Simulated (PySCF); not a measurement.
## `FC(F)(F)C1=NCCC1`: 4 charge schemes on one density

Species: C₅H₆F₃N.
Z-matrix (Å and degrees, GFN2-xTB geometry), rows numbered from 1:
```
F 
C   1  1.3469
F   2  1.3306  1  107.02
F   2  1.3464  1  105.95  3   113.96
C   2  1.5009  1  111.04  3  -125.08
N   5  1.2581  2  122.39  1   115.68
C   6  1.4362  5  110.01  2  -179.05
C   7  1.5514  6  107.52  5    -1.03
C   5  1.5047  2  120.55  1   -63.39
H   7  1.0920  6  107.60  5   120.96
H   7  1.0915  6  107.90  5  -123.33
H   8  1.0876  7  110.97  6   121.52
H   8  1.0878  7  110.72  6  -118.17
H   9  1.0912  5  110.19  2    59.88
H   9  1.0910  5  110.59  2   -59.41
```

Density: PBE0/pcSseg-1 (PySCF); schemes: Mulliken, IAO, Hirshfeld and ESP-fitted. Geometry: GFN2-xTB; no solvent, vibrations or thermal averaging.

Task: Tabulate the Mulliken, IAO, Hirshfeld and ESP-fitted charges.

Result: In e:

```
atom                   environment  Mulliken     IAO  Hirshfeld  ESP-fitted
  F1       fluorine of a CF3 group    -0.278  -0.285     -0.100      -0.173
  C2                    CF3 carbon    +0.918  +0.800     +0.257      +0.334
  F3       fluorine of a CF3 group    -0.250  -0.261     -0.085      -0.139
  F4       fluorine of a CF3 group    -0.278  -0.286     -0.098      -0.175
  C5                  imine carbon    -0.151  +0.100     +0.050      +0.419
  N6                imine nitrogen    -0.367  -0.243     -0.148      -0.602
  C7  sp3 carbon bound to nitrogen    -0.022  -0.161     -0.021      +0.256
  C8               ring CH2 carbon    -0.273  -0.289     -0.068      -0.324
  C9               ring CH2 carbon    -0.156  -0.307     -0.076      +0.234
 H10            methylene hydrogen    +0.137  +0.158     +0.051      +0.042
 H11            methylene hydrogen    +0.137  +0.158     +0.051      +0.046
 H12            methylene hydrogen    +0.135  +0.148     +0.045      +0.082
 H13            methylene hydrogen    +0.136  +0.147     +0.045      +0.080
 H14            methylene hydrogen    +0.156  +0.160     +0.048      -0.039
 H15            methylene hydrogen    +0.156  +0.161     +0.048      -0.041
```

Mean size of the charges over all atoms: IAO 0.244 e, Mulliken 0.237 e, ESP-fitted 0.199 e, Hirshfeld 0.080 e. Each set sums to the total charge, 0, to within 0.001 e. The IAO scheme counts the electrons in orthogonalised intrinsic atomic orbitals, a minimal basis polarised so that it spans the occupied orbitals exactly.

Lowest charge. The schemes don't all agree: Mulliken N6 (-0.367); IAO C9 (-0.307); Hirshfeld N6 (-0.148); ESP-fitted N6 (-0.602).

Highest charge. The schemes don't all agree: Mulliken C2 (+0.918); IAO C2 (+0.800); Hirshfeld C2 (+0.257); ESP-fitted C5 (+0.419).

Task: Sum the charges by element, for elements with more than one atom.

Result: 
```tsv
element	atoms	Mulliken	IAO	Hirshfeld	ESP-fitted
F	3	-0.806	-0.832	-0.283	-0.488
C	5	+0.316	+0.143	+0.142	+0.919
H	6	+0.856	+0.932	+0.289	+0.170
```

Task: How closely do the schemes follow one another over all atoms?

Result: Correlation coefficient and root-mean-square difference: IAO with Hirshfeld 0.97, 0.200 e; Mulliken with Hirshfeld 0.95, 0.219 e; Mulliken with IAO 0.95, 0.095 e; Hirshfeld with ESP-fitted 0.67, 0.203 e; Mulliken with ESP-fitted 0.56, 0.269 e; IAO with ESP-fitted 0.53, 0.267 e.

Task: How many electrons does the ESP-fitted scheme count on F4?

Result: Z − q = 9 − (-0.175) = 9.175.

Run time: the PBE0/pcSseg-1 NMR shielding run behind this (15 atoms in its input) needed 22 s of wall time on one thread (processor not recorded).
